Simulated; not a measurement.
Results of a calculation; reference values are marked as such.
All-electron atom: neutral titanium in [Ne] 3s2 3p5.5 3d2 4s2 5s0.5 (fractional occupations, a model configuration). Code: a radial shooting solver on a logarithmic mesh with Libxc functionals. Model: scalar-relativistic Kohn-Sham, Wu-Cohen GGA, spin-polarised, spherical densities, finite nucleus; open shells are filled with parallel spins first; Fermi nuclear charge, rms radius 3.5921 fm.

Radial electron density D(r) = 4 pi r^2 rho(r):

```
   r/bohr * D(r) (the largest magnitude, 27.9, reaches the edge; | marks zero)
 0.003609 | *
 0.004202 |  *
 0.004892 |   *
 0.005695 |    *
  0.00663 |     *
 0.007656 |       *
 0.008913 |         *
  0.01038 |            *
  0.01208 |               *
  0.01406 |                   *
  0.01637 |                       *
  0.01906 |                            *
  0.02219 |                                 *
  0.02583 |                                      *
  0.03007 |                                           *
  0.03501 |                                               *
  0.04075 |                                                  *
  0.04744 |                                                   *
  0.05523 |                                                  *
   0.0643 |                                               *
  0.07485 |                                            *
  0.08645 |                                        *
   0.1006 |                                      *
   0.1172 |                                      *
   0.1364 |                                        *
   0.1588 |                                             *
   0.1848 |                                                   *
   0.2152 |                                                      *
   0.2505 |                                                     *
   0.2916 |                                               *
   0.3395 |                                      *
   0.3953 |                           *
   0.4601 |                   *
   0.5357 |               *
   0.6236 |               *
    0.726 |                 *
   0.8452 |                   *
   0.9761 |                  *
    1.136 |               *
    1.323 |          *
     1.54 |      *
    1.793 |    *
    2.087 |  *
     2.43 | *
    2.829 | *
    3.293 | *
    3.834 |*
    4.463 |*
    5.195 *
    6.048 *
    7.041 *
    8.197 *
    9.543 *
    11.02 *
    12.83 *
    14.94 *
    17.39 *
    20.24 *
    23.57 *
```

D(r) has 4 maxima, at r = 0.0478, 0.226, 0.866, 9.24 bohr, and minima at 0.109, 0.571, 6.93 bohr, inside which lie 2.14, 10.46, 21.55 electrons.

Cost: the calculation behind this took 0.36 s on one thread (processor not recorded).
